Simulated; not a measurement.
Cu(hfac)(PH3) (C₅H₄CuF₆O₂P) was relaxed with PBE-D4 (def2-SVP) in these states: charge +1 doublet, neutral singlet. The geometries follow in no particular order.

A:

```xyz
19

Cu   -0.2645   -0.7667    1.5690
O    -0.2304   -1.4857   -0.2688
C    -0.0237   -0.7439   -1.2775
C    -0.0298   -1.5160   -2.6163
F    -1.1877   -2.1931   -2.7589
F     0.9817   -2.4110   -2.6359
F     0.1129   -0.7074   -3.6908
C     0.2122    0.6464   -1.3105
C     0.2745    1.4492   -0.1523
C     0.5852    2.9536   -0.3233
F    -0.3468    3.6983    0.3050
F     0.6209    3.3390   -1.6193
F     1.7867    3.2386    0.2253
O     0.1205    1.1012    1.0582
H     0.3651    1.1247   -2.2838
P    -0.6323   -1.6955    3.4674
H    -0.1957   -3.0348    3.7363
H    -1.9917   -1.8747    3.8826
H    -0.1572   -1.1221    4.6936
```

B:

```xyz
19

Cu    0.6545    0.4414    1.5225
O     1.3756    0.3038   -0.2368
C     0.7457   -0.0479   -1.2825
C     1.6377   -0.0499   -2.5726
F     2.6946   -0.8387   -2.3641
F     2.0444    1.2021   -2.8052
F     0.9445   -0.4979   -3.6243
C    -0.6085   -0.4057   -1.3851
C    -1.4235   -0.3833   -0.2417
C    -2.9425   -0.7492   -0.3771
F    -3.2374   -1.7081    0.5033
F    -3.2157   -1.1763   -1.6141
F    -3.6620    0.3466   -0.1131
O    -1.0834   -0.0770    0.9433
H    -1.0287   -0.6962   -2.3542
P     1.5834    0.9726    3.5690
H     2.5923    1.9792    3.5864
H     2.2344   -0.0792    4.2768
H     0.6944    1.4638    4.5693
```

Judge from the bond lengths which geometry belongs to which state (an estimate).

A is the neutral singlet (Cu1–P16 2.145 Å, Cu1–O14 1.974 Å, Cu1–O2 1.974 Å); B is the charge +1 doublet (Cu1–P16 2.309 Å, Cu1–O14 1.904 Å, Cu1–O2 1.906 Å).

Cost: of two timed runs behind this (PBE-D4/def2-SVP relaxation; inputs of 19 atoms), the shorter took 16 s of wall time and the longer 98 s, on one NVIDIA H100 GPU, with 2 threads of AMD EPYC 7R13. Launch command: `dft run in.yaml --threads 2 --pin off --events-out ev --progress --plain --max-ram 32768MiB --backend cuda --devices 0, --max-vram 18GiB`. The hosts and some GPUs were shared with other jobs. The program was a development build.
